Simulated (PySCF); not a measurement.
All values below come from PBE-D3(BJ)/def2-TZVP // PBE0-D4/def2-TZVP in PySCF. All species are isolated molecules in the gas phase. One relaxed conformer stands for a flexible species; it need not be the lowest. 

Reference species (SMILES): `CC(=O)[SiH2]Cl` (O–C–Si–Cl torsion 180°) (neutral, multiplicity 1).

S1 oscillator strength: 0.002
LUMO: -2.62 eV
HOMO–LUMO gap: 3.15 eV
HOMO: -5.77 eV

After one change: the S1 oscillator strength stays essentially unchanged; the LUMO increases by 1.33 eV; the HOMO–LUMO gap increases by 2.54 eV; the HOMO falls by 1.22 eV.

### Question
Which change was made? The new species is one of these.
(A) `[C-]#[N+][SiH2]Cl`
(B) `C=C[SiH2]Cl` (C–C–Si–Cl torsion 119°)
(C) `Cl[SiH2][GeH3]`
(D) `Cl[SiH2]Cl`

### Answer
C, `Cl[SiH2][GeH3]`
